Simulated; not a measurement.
U XIV, 79 electrons, occupied as [Xe] 4f14 5d10 6s1 (the NIST ground configuration).

Method: Dirac Kohn-Sham, LB94 model potential, spin-unpolarised, spherical densities, finite nucleus; Fermi nuclear charge, rms radius 5.8571 fm; computed with a radial shooting solver on a logarithmic mesh with Libxc functionals.

Energy parts (eV):
part                   energy
kinetic             934920.74
electron-nucleus  -1952720.03
Hartree             268118.71
(The LB94 potential has no energy functional, so no total or exchange-correlation energy is given.)

Orbitals (lengths in bohr, moments of r in powers of bohr; <r^-3> diverges for s and p1/2; r(max) is where P^2 peaks):
orbital	occ.	eigenvalue (eV)	<r^-3>	<r>	<1/r>	r(max)
1s1/2	2	-116217.0	-	0.01364	122.5	0.008124
2s1/2	2	-21905.74	-	0.05646	31.01	0.04852
2p1/2	2	-21170.33	-	0.04565	31.04	0.03456
2p3/2	4	-17315.71	35530	0.05589	22.83	0.04353
3s1/2	2	-5701.023	-	0.1470	11.28	0.1370
3p1/2	2	-5357.570	-	0.1380	11.21	0.1267
3p3/2	4	-4470.186	8808	0.1563	9.045	0.1444
3d3/2	4	-3912.408	1570	0.1348	8.952	0.1110
3d5/2	6	-3732.100	1207	0.1402	8.514	0.1158
4s1/2	2	-1614.127	-	0.3201	4.826	0.3051
4p1/2	2	-1458.160	-	0.3180	4.728	0.3007
4p3/2	4	-1227.840	2306	0.3545	3.979	0.3354
4d3/2	4	-975.0861	387.5	0.3510	3.807	0.3232
4d5/2	6	-932.5558	289.7	0.3618	3.654	0.3332
4f5/2	6	-601.0107	72.13	0.3500	3.399	0.2827
4f7/2	8	-589.8090	67.49	0.3553	3.341	0.2872
5s1/2	2	-522.3254	-	0.6608	2.176	0.6299
5p1/2	2	-460.9226	-	0.6852	2.071	0.6471
5p3/2	4	-403.9367	568.0	0.7611	1.789	0.7191
5d3/2	4	-312.0256	81.69	0.8364	1.592	0.7735
5d5/2	6	-303.1869	60.55	0.8598	1.537	0.7960
6s1/2	1	-237.1225	-	1.279	1.071	1.251

The highest occupied level is 6s1/2 at -237.12 eV. The electron density at the nucleus is 6.141e+06 e/bohr^3. For comparison, the ionisation energy in NIST's Atomic Spectra Database is 227 eV (theoretical). In exact Kohn-Sham theory the highest level is minus the ionisation energy; the functional's error, spin-orbit coupling or QED terms that a run lacks, the filling of open shells and the uncertainty of a tabulated value can all part the two. The density falls to 0.001 e/bohr^3 at r = 2.26 bohr.

Beside tabulated values, note that spin-unpolarised runs miss the spin-polarisation part of the exchange energy of open shells.

The run behind this took 0.32 s of wall time on one thread (processor not recorded).
